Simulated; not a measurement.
`C1C[SiH2][SiH2]1`, 12 atoms. Total charge 0; spin multiplicity 1. All runs use 4 threads of an AMD EPYC 7R13 on a shared host. Correlated methods freeze the cores.

(1) How many basis functions does each run have, and how long does it take? RKS PBE0-D4/def2-SVP energy; RKS B97M-V/def2-TZVPP energy; RHF-MP2/def2-QZVPP energy; RKS PBE0-D4/def2-QZVPP energy; RKS SPW92 (LDA)/def2-TZVPP energy; RKS ωB97M-V/def2-QZVPP energy; RHF-CCSD(T)/def2-TZVPP energy; RKS CAM-B3LYP-D4/def2-TZVPP energy; RKS PBE0-D4/def2-TZVP relaxation (5 steps); RHF-CCSD(T)/def2-SVP energy; RKS B3LYP-D4/def2-TZVPP energy and forces; direct RPA on PBE orbitals/def2-TZVPP energy. (Estimate.)

Results:

(1) Computed: Other jobs shared the machine, so times are rough.

| level | job | functions | wall time | peak host memory (GiB) |
| --- | --- | --- | --- | --- |
| RKS PBE0-D4/def2-SVP | energy | 104 | 1.1 s | 0.48 |
| RKS SPW92 (LDA)/def2-TZVPP | energy | 258 | 1.4 s | 0.36 |
| RHF-CCSD(T)/def2-SVP | energy | 104 | 3.1 s | 0.48 |
| RKS CAM-B3LYP-D4/def2-TZVPP | energy | 258 | 3.8 s | 0.75 |
| direct RPA on PBE orbitals/def2-TZVPP | energy | 258 | 5.5 s | 0.65 |
| RKS B3LYP-D4/def2-TZVPP | energy and forces | 258 | 5.5 s | 0.77 |
| RKS B97M-V/def2-TZVPP | energy | 258 | 8 s | 0.46 |
| RKS PBE0-D4/def2-QZVPP | energy | 494 | 8.5 s | 1.9 |
| RKS PBE0-D4/def2-TZVP | relaxation (5 steps) | 184 | 18 s | 0.49 |
| RKS ωB97M-V/def2-QZVPP | energy | 494 | 19 s | 2.3 |
| RHF-MP2/def2-QZVPP | energy | 494 | 22 s | 3.3 |
| RHF-CCSD(T)/def2-TZVPP | energy | 258 | 85 s | 5.6 |

B3LYP here is the variant with VWN-RPA as its local correlation; programs differ in this.
